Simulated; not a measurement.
The numbers below are computed, except where a source is named.
Lr43+, configuration [Kr] 4d10 4f14. Level of theory: scalar-relativistic Kohn-Sham, PBE, spin-polarised, spherical densities, point nucleus (a radial shooting solver on a logarithmic mesh with Libxc functionals).

Unscreened Slater integrals over Kohn-Sham orbitals (hartree). They are taken over the spin-up orbitals. Empty in this configuration: 5s.

integral,value
"F0(4f,4f)",3.2732
"F2(4f,4f)",1.7314
"F4(4f,4f)",1.1291
"F6(4f,4f)",0.82585
"F0(4f,4d)",3.1379
"F2(4f,4d)",1.5644
"F4(4f,4d)",1.0157
"G1(4f,4d)",1.6378
"G3(4f,4d)",1.1181
"G5(4f,4d)",0.81784
"F0(4f,4p)",3.1726
"F2(4f,4p)",1.6055
"G2(4f,4p)",1.3046
"G4(4f,4p)",0.94837
"F0(4f,4s)",3.3254
"G3(4f,4s)",1.2169
"F0(4f,5s)",2.1942
"G3(4f,5s)",0.25563
"F0(4d,4d)",3.0673
"F2(4d,4d)",1.5643
"F4(4d,4d)",1.0614
"F0(4d,4p)",3.0956
"F2(4d,4p)",1.5873
"G1(4d,4p)",1.9922
"G3(4d,4p)",1.2678
"F0(4d,4s)",3.2243
"G2(4d,4s)",1.5913
"F0(4d,5s)",2.1703
"G2(4d,5s)",0.27858
"F0(4p,4p)",3.1321
"F2(4p,4p)",1.6304
"F0(4p,4s)",3.2629
"G1(4p,4s)",2.1483
"F0(4p,5s)",2.1806
"G1(4p,5s)",0.23182
"F0(4s,4s)",3.4196
"F0(4s,5s)",2.2204
"G0(4s,5s)",0.16000
"F0(5s,5s)",1.8389

The calculation behind this took 4.6 s (wall time) on one thread (processor not recorded).
